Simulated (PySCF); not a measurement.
Compound: C6H6FN.
Z-matrix (Å and degrees, PBE0-D3(BJ)/def2-TZVP geometry), rows numbered from 1:
```
N 
C   1  1.3816
C   2  1.3979  1  120.74
C   3  1.3830  2  120.34  1   177.37
C   4  1.3878  3  121.43  2    -0.02
C   5  1.3807  4  117.21  3    -0.00
F   6  1.3405  5  118.91  4   179.92
C   6  1.3786  5  123.07  4     0.01
H   1  1.0061  2  115.81  3    23.21
H   1  1.0060  2  116.10  3   159.26
H   3  1.0844  2  119.52  1    -2.35
H   4  1.0839  3  119.23  2   179.91
H   5  1.0815  4  122.49  3   179.94
H   8  1.0836  2  121.40  1     2.37
```

Probes without a nucleus sit at each ring's centroid and 1 Å off its mean plane on both sides; NICS is minus the shielding there, NICSzz its component along the normal. Level: GIAO B97-2/pcSseg-2 (PySCF, non-relativistic, gas phase) on the PBE0-D3(BJ)/def2-TZVP geometry, one conformer.

Ring bond lengths (Å): C2–C3 1.398, C3–C4 1.383, C4–C5 1.388, C5–C6 1.381, C6–C8 1.379, C8–C2 1.396.

Q: Give the NICS values of each ring in ppm.

A: 
```tsv
ring	type	NICS(0)	NICS(1), two faces	NICS(1)zz, two faces	rms pucker (Å)	centre to ring atoms, mean (Å)
C2–C3–C4–C5–C6–C8	6-membered carbocycle; formal bonds all aromatic	-9.6	-8.6 / -8.7	-23.3 / -23.6	0.00	1.39
```

Q: What do they say, and how far can they be read as aromaticity?

A: 
- C2–C3–C4–C5–C6–C8: mean NICS(1)zz -23.5 ppm, shielded, aromatic by this magnetic criterion (flat ring, no four-coordinate atom).

Q: And the bond-length index? HOMA = 1 − mean of α(R − Ropt)² over the ring bonds, with Krygowski's 1993 parameters (CC: Ropt 1.388 Å, α 257.7 Å⁻²).

A: 
- C2–C3–C4–C5–C6–C8: HOMA 0.99 = 1 − EN − GEO, with mean bond length 1.387 Å, EN = α(Ropt − mean)² = 0.000 and GEO = α × variance = 0.014. The geometric and the magnetic index point the same way.

Q: How do the values depend on the level or the medium?

A: 
```json
{"level": "B97-2/pcSseg-2, gas", "NICS(0), C2–C3–C4–C5–C6–C8": "-9.6", "mean NICS(1)zz, C2–C3–C4–C5–C6–C8": "-23.5"}
{"level": "KT3/pcSseg-2, gas", "NICS(0), C2–C3–C4–C5–C6–C8": "-9.3", "mean NICS(1)zz, C2–C3–C4–C5–C6–C8": "-22.1"}
{"level": "PBE0/pcSseg-2, gas", "NICS(0), C2–C3–C4–C5–C6–C8": "-9.5", "mean NICS(1)zz, C2–C3–C4–C5–C6–C8": "-23.6"}
{"level": "wB97X-D/pcSseg-2, gas", "NICS(0), C2–C3–C4–C5–C6–C8": "-9.4", "mean NICS(1)zz, C2–C3–C4–C5–C6–C8": "-24.0"}
{"level": "WP04/pcSseg-2, IEF-PCM chloroform", "NICS(0), C2–C3–C4–C5–C6–C8": "-9.9", "mean NICS(1)zz, C2–C3–C4–C5–C6–C8": "-23.2"}
{"level": "wB97X-D/pcSseg-2, IEF-PCM chloroform", "NICS(0), C2–C3–C4–C5–C6–C8": "-9.2", "mean NICS(1)zz, C2–C3–C4–C5–C6–C8": "-23.9"}
```

The geometry is the same throughout; the continuum's cavity takes Bondi-type radii × 1.2.

Wall-clock times with 14 atoms in the input: B97-2/pcSseg-2 NMR shielding, 52 s; WP04/pcSseg-2 NMR shielding, 53 s; PBE0/pcSseg-2 NMR shielding, 54 s; wB97X-D/pcSseg-2 NMR shielding (2 runs), 68 to 70 s each; KT3/pcSseg-2 NMR shielding, 73 s. They ran on one thread of Arm Neoverse V2. Each time covers all that its run computed. The hosts were shared with other jobs, which can slow a run.
